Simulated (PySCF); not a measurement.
# Electron correlation in Sn⁺ (tin, charge +1)

[Kr] 4d10 5s1 5p2, high-spin 4P determinant (an excited configuration). Calculation: PySCF 2.14, in x2c-TZVPPall (8s6p4d2f, 60 functions); scalar relativity by spin-free X2C-1e. Frozen: [Ar] 3d10; 21 electrons correlated.

```csv
level,correlation energy (mhartree)
CCSD,-302.23
(T),-5.05
CCSD(T),-307.28
```

Diagnostics: T1 = 0.0077, D1 = 0.0248, largest double amplitude 0.046.

Q: Is a single reference adequate?

A: Yes, within this model without spin-orbit coupling: T1 lies below 0.03 and no double amplitude reaches 0.07.

This basis was not built for core-valence correlation, so the inner-shell part is incomplete.
